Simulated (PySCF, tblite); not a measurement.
Isomers of C4H12O3Si2. Level: GFN2-xTB in tblite, geometry and Hessian alike; calculated harmonic values, unscaled, isolated species. This tight-binding method is rough: wavenumbers can miss measured ones by several per cent, in bad cases by 10 to 20. Modes of hydrogen on silicon can be 10 to 20 % off. One conformer each.

Electronic energies: PBE0/pcSseg-1 single points on the GFN2-xTB geometries (PySCF, gas phase).

```tsv
SMILES	electronic energy, lowest = 0 (kJ/mol)
COC(=O)O[C@H]([SiH3])[SiH2]C	47.4
COC[SiH2][SiH2]C(=O)OC	130.3
COC[SiH2][SiH2]OC(C)=O	0.0
```

Task: How do GFN2-xTB zero-point energies change the relative energies?

Result: 
```
                      SMILES  ZPE (kJ/mol)  of it from modes above 1550 cm⁻¹  electronic (kJ/mol)  with ZPE, lowest = 0 (kJ/mol)  lowest mode (cm⁻¹)  rings
      COC[SiH2][SiH2]OC(C)=O         398.0                             204.8                  0.0                            0.0                  29      0
COC(=O)O[C@H]([SiH3])[SiH2]C         389.5                             204.0                 47.4                           38.8                 13i      0
      COC[SiH2][SiH2]C(=O)OC         395.0                             204.2                130.3                          127.3                 18i      0
```

The zero-point energies span 8.5 kJ/mol, from `COC(=O)O[C@H]([SiH3])[SiH2]C` to `COC[SiH2][SiH2]OC(C)=O`. Slightly imaginary modes are left out of the zero-point energy: `COC(=O)O[C@H]([SiH3])[SiH2]C` 12.7i cm⁻¹ and `COC[SiH2][SiH2]C(=O)OC` 17.5i cm⁻¹. The order is unchanged.

Task: And how do the electronic energies of GFN2-xTB itself compare?

Result: `COC[SiH2][SiH2]OC(C)=O` 0.0; `COC(=O)O[C@H]([SiH3])[SiH2]C` 77.5; `COC[SiH2][SiH2]C(=O)OC` 198.9 kJ/mol, lowest = 0. Against the energies above, taken from the same isomer `COC[SiH2][SiH2]OC(C)=O`, the largest difference is 68.6 kJ/mol.

Wall-clock times with 21 atoms in the input: PBE0/pcSseg-1 NMR shielding in PySCF (3 runs), 71 to 94 s each. They ran on one thread of Arm Neoverse N1 or Intel Xeon Platinum 8488C. The hosts were shared with other jobs.
